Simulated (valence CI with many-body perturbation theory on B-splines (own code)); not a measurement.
E1 line list for Th⁵⁷⁺

Method: configuration interaction combined with many-body perturbation theory (CI+MBPT): five valence electrons over a frozen Dirac-Fock core [Ar] 3d10, radial functions for each j: 9 s, 9 p, 8 d, 6 f, 3 g, 1 h, with the one-electron correlation potential Σ1, the two-electron term Σ2, the three-electron term Σ3, Breit, model QED; selected CI, second order for the rest (own B-spline code, finite nucleus).

The last digits are not significant, and no measured levels were compared; by estimate large intervals hold to a few tenths of a per cent, small ones and those within an open d or f shell to about a per cent. Among the levels kept, up to 350 cm⁻¹ of a level comes from second order outside the variational space, and about a tenth of that is noise between levels of different J, which matters for small intervals.

Lines 1 to 50 of 199 in falling wavelength, among levels below 740.01 eV, chosen from the strongest by gf and those to the six lowest levels. Wavelengths and rates use the calculated energies. Electric multipoles are in the length gauge, E1 and E2 with the static RPA response of the core. Weak lines are less certain than strong ones. Lines between different terms over intervals too small for the method are left out, as are lines whose strength nearly cancels. The highest levels of a list are the least certain.

Levels are named by their leading jj configuration (3d3/2^4 stands for four electrons in 3d with j = 3/2), which in mixed levels can hold well under half, so a name can repeat and another be missing. Letters in brackets count levels of one name in rising energy.

```csv
λ vac (Å),Upper,Lower,A (s⁻¹),S (a.u.)
2185,(4s^2 4p1/2^2 4d5/2) J=5/2,(4s^2 4p1/2 4p3/2^2) J=5/2,5.06e+03,1.56e-04
974.1,(4s^2 4p1/2^2 4d5/2) J=5/2,(4s^2 4p1/2 4p3/2^2) J=3/2,2.37e+04,6.48e-05
231.9,(4s^2 4p1/2 4p3/2^2) J=3/2,(4s^2 4p1/2^2 4d3/2) J=3/2,3.97e+04,9.78e-07
204.9,(4s^2 4p1/2 4p3/2^2) J=5/2,(4s^2 4p1/2^2 4d3/2) J=3/2,6.67e+06,1.70e-04
177.9,(4s^2 4p1/2 4p3/2^2) J=1/2,(4s^2 4p1/2^2 4d3/2) J=3/2,6.45e+04,3.58e-07
111.3,(4s 4p1/2^2 4p3/2 4d3/2) J=3/2 [a],(4s^2 4p1/2 4p3/2 4d3/2) J=1/2 [b],2.05e+09,5.58e-03
111.1,(4s 4p1/2^2 4p3/2 4d3/2) J=5/2 [a],(4s^2 4p1/2 4p3/2 4d3/2) J=3/2 [b],5.33e+09,2.16e-02
111.0,(4s 4p1/2^2 4p3/2 4d3/2) J=1/2 [a],(4s^2 4p1/2 4p3/2 4d3/2) J=1/2 [b],2.38e+09,3.22e-03
102.1,(4s 4p1/2^2 4p3/2 4d3/2) J=7/2,(4s^2 4p1/2 4p3/2 4d3/2) J=5/2 [b],1.38e+10,5.79e-02
96.47,(4s 4p1/2^2 4p3/2 4d5/2) J=3/2 [a],(4s^2 4p1/2 4p3/2 4d5/2) J=1/2,1.71e+09,3.04e-03
95.58,(4s 4p1/2^2 4p3/2 4d3/2) J=3/2 [b],(4s^2 4p1/2 4p3/2 4d3/2) J=1/2 [b],5.29e+09,9.12e-03
95.03,(4s 4p1/2^2 4p3/2 4d5/2) J=3/2 [a],(4s^2 4p1/2 4p3/2 4d5/2) J=3/2 [b],1.68e+09,2.84e-03
94.76,(4s 4p1/2^2 4p3/2 4d3/2) J=3/2 [b],(4s^2 4p1/2 4p3/2 4d3/2) J=3/2 [b],1.27e+10,2.14e-02
94.06,(4s 4p1/2^2 4p3/2 4d5/2) J=9/2,(4s^2 4p1/2 4p3/2 4d5/2) J=9/2,1.57e+10,6.45e-02
93.86,(4s 4p1/2 4p3/2^3) J=3/2 [a],(4s^2 4p3/2^3) J=3/2,2.77e+09,4.53e-03
93.35,(4s 4p1/2^2 4p3/2 4d5/2) J=7/2 [a],(4s^2 4p1/2 4p3/2 4d5/2) J=7/2 [b],9.92e+09,3.18e-02
92.86,(4s 4p1/2^2 4p3/2 4d3/2) J=3/2 [b],(4s^2 4p1/2 4p3/2 4d3/2) J=5/2 [b],2.46e+09,3.89e-03
92.65,(4s 4p1/2^2 4p3/2 4d3/2) J=5/2 [a],(4s^2 4p1/2 4p3/2 4d3/2) J=7/2,4.58e+09,1.08e-02
92.29,(4s 4p1/2^2 4p3/2 4d5/2) J=7/2 [a],(4s^2 4p1/2 4p3/2 4d5/2) J=5/2 [b],1.42e+10,4.41e-02
91.23,(4s 4p1/2^2 4p3/2^2) J=5/2,(4s^2 4p1/2 4p3/2^2) J=5/2,1.77e+10,3.99e-02
89.86,(4s 4p1/2^2 4p3/2 4d3/2) J=1/2 [b],(4s^2 4p1/2 4p3/2 4d3/2) J=1/2 [b],1.86e+10,1.33e-02
89.27,(4s 4p1/2^2 4p3/2 4d3/2) J=5/2 [b],(4s^2 4p1/2 4p3/2 4d3/2) J=3/2 [b],3.03e+09,6.37e-03
89.14,(4s 4p1/2^2 4p3/2 4d3/2) J=1/2 [b],(4s^2 4p1/2 4p3/2 4d3/2) J=3/2 [b],8.95e+09,6.25e-03
88.61,(4s 4p1/2^2 4p3/2 4d5/2) J=9/2,(4s^2 4p1/2 4p3/2 4d5/2) J=7/2 [a],3.00e+10,1.03e-01
88.47,(4s 4p1/2^2 4p3/2 4d3/2) J=5/2 [a],(4s^2 4p1/2 4p3/2 4d3/2) J=3/2 [a],7.31e+09,1.50e-02
87.99,(4s 4p1/2^2 4p3/2 4d3/2) J=7/2,(4s^2 4p1/2 4p3/2 4d3/2) J=7/2,2.22e+10,5.98e-02
87.97,(4s 4p1/2^2 4p3/2 4d3/2) J=3/2 [a],(4s^2 4p1/2 4p3/2 4d3/2) J=1/2 [a],4.39e+09,5.90e-03
87.97,(4s 4p1/2^2 4p3/2 4d5/2) J=5/2 [a],(4s^2 4p1/2 4p3/2 4d5/2) J=5/2 [a],2.29e+10,4.62e-02
87.93,(4s 4p1/2^2 4p3/2 4d3/2) J=3/2 [a],(4s^2 4p1/2 4p3/2 4d3/2) J=3/2 [a],1.76e+10,2.37e-02
87.79,(4s 4p1/2^2 4p3/2 4d3/2) J=5/2 [a],(4s^2 4p1/2 4p3/2 4d3/2) J=5/2 [a],2.20e+10,4.40e-02
87.76,(4s 4p1/2^2 4p3/2 4d3/2) J=1/2 [a],(4s^2 4p1/2 4p3/2 4d3/2) J=1/2 [a],2.67e+10,1.78e-02
87.72,(4s 4p1/2^2 4p3/2 4d3/2) J=1/2 [a],(4s^2 4p1/2 4p3/2 4d3/2) J=3/2 [a],1.15e+10,7.69e-03
87.58,(4s 4p1/2^2 4p3/2 4d3/2) J=5/2 [b],(4s^2 4p1/2 4p3/2 4d3/2) J=5/2 [b],1.39e+10,2.77e-02
87.37,(4s 4p1/2^2 4p3/2 4d5/2) J=7/2 [b],(4s^2 4p1/2 4p3/2 4d5/2) J=7/2 [b],8.45e+09,2.22e-02
87.26,(4s 4p1/2^2 4p3/2 4d3/2) J=3/2 [a],(4s^2 4p1/2 4p3/2 4d3/2) J=5/2 [a],1.80e+10,2.37e-02
86.86,(4s 4p1/2^2 4p3/2 4d5/2) J=1/2,(4s^2 4p1/2 4p3/2 4d5/2) J=1/2,5.31e+09,3.44e-03
86.73,(4s 4p1/2^2 4p3/2^2) J=5/2,(4s^2 4p1/2 4p3/2^2) J=3/2,2.55e+10,4.92e-02
86.45,(4s 4p1/2^2 4p3/2 4d5/2) J=7/2 [b],(4s^2 4p1/2 4p3/2 4d5/2) J=5/2 [b],1.33e+10,3.40e-02
86.36,(4s 4p1/2^2 4p3/2 4d5/2) J=5/2 [a],(4s^2 4p1/2 4p3/2 4d5/2) J=3/2 [a],2.94e+10,5.61e-02
86.26,(4s 4p1/2 4p3/2^3) J=5/2,(4s^2 4p3/2^3) J=3/2,2.91e+10,5.53e-02
85.69,(4s 4p1/2^2 4p3/2 4d5/2) J=1/2,(4s^2 4p1/2 4p3/2 4d5/2) J=3/2 [b],4.73e+10,2.94e-02
84.84,(4s 4p1/2^2 4p3/2 4d5/2) J=3/2 [b],(4s^2 4p1/2 4p3/2 4d5/2) J=1/2,2.62e+10,3.16e-02
84.34,(4s 4p1/2^2 4p3/2^2) J=1/2,(4s^2 4p1/2 4p3/2^2) J=1/2,5.73e+10,3.40e-02
83.72,(4s 4p1/2^2 4p3/2 4d5/2) J=3/2 [b],(4s^2 4p1/2 4p3/2 4d5/2) J=3/2 [b],3.45e+10,3.99e-02
83.59,(4s 4p1/2^2 4p3/2 4d3/2) J=7/2,(4s^2 4p1/2 4p3/2 4d3/2) J=5/2 [a],5.02e+09,1.16e-02
83.24,(4s 4p1/2^2 4p3/2 4d5/2) J=3/2 [a],(4s^2 4p1/2 4p3/2 4d5/2) J=5/2 [a],4.23e+10,4.81e-02
83.23,(4s 4p1/2^2 4p3/2^2) J=3/2,(4s^2 4p1/2 4p3/2^2) J=1/2,3.47e+07,3.94e-05
82.04,(4s 4p1/2^2 4p3/2 4d5/2) J=7/2 [a],(4s^2 4p1/2 4p3/2 4d5/2) J=9/2,1.81e+10,3.95e-02
81.81,(4s 4p1/2^2 4p3/2 4d5/2) J=3/2 [a],(4s^2 4p1/2 4p3/2 4d5/2) J=3/2 [a],1.22e+10,1.32e-02
80.16,(4s 4p1/2^2 4p3/2 4d5/2) J=5/2 [b],(4s^2 4p1/2 4p3/2 4d5/2) J=7/2 [b],5.90e+10,8.99e-02
```

The calculation behind this took 4 min (wall time) on one thread of Arm Neoverse V1. The host was shared, so the time is rough.
